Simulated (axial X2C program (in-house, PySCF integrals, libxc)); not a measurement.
**Spin–orbit effects along a row: molecules with At (ions), PBE0**

All values come from calculations with an axial X2C code built on PySCF integrals, spin-free (one-electron X2C) or two-component (2c: spin–orbit coupling with atomic mean-field Coulomb and Gaunt terms, which also bring small scalar terms), in Dyall basis sets with cores contracted in-house; open shells are unrestricted.

Basis sets: At dyall-cv3z, Be dyall-cv3z, C dyall-v3z, F dyall-av3z, Li dyall-cv3z, N dyall-av3z.

```csv
molecule,spin-free state,Re (Å),ωe (cm⁻¹),De (eV),2c state,Re 2c (Å),ωe 2c (cm⁻¹),De 2c (eV)
LiAt⁺,"M_S = 1/2, Λ = 1",2.784,293.1,0.77,Ω = 3/2,2.811,284.8,0.84
BeAt⁺,"M_S = 0, Λ = 0",2.153,691.1,3.37,Ω = 0,2.200,598.7,2.77
AtC⁺,"M_S = 0, Λ = 0",1.992,790.2,4.31,Ω = 0,2.022,725.0,n/a
AtN⁺,"M_S = 1/2, Λ = 1",1.981,591.3,2.02,Ω = 1/2,2.047,521.7,n/a
AtF⁺,"M_S = 1/2, Λ = 1",1.925,678.2,2.60,Ω = 3/2,1.966,620.5,n/a
```

Fragments in 2c: At + Li+, At + Be+, At+ + C, At+ + N, At+ + F. Each entry is the lowest single determinant of a limited PBE0 search at one distance. De goes to single-determinant-based atoms at the same level (for ions the charge split of lowest energy) and is withheld (n/a) where an atom does not fit its ground term or J level. Main or longest-lived isotopes. One determinant is a doubtful description, or other states lie close, for AtN⁺; these need not be ground states, and all values refer to the states named. The functionals have no current term, which raises determinants with orbital currents. Where the atoms have a lower orbital projection than the molecule, De at mean-field level may be about a tenth of an eV too small.

Run times: 10 timed runs behind this (inputs of 2 atoms) needed 3.3 to 15 s of wall time each (median 8.3 s), on one thread of various AMD EPYC and Arm Neoverse processors (where recorded). Some hosts were shared with other jobs, which can slow a run.
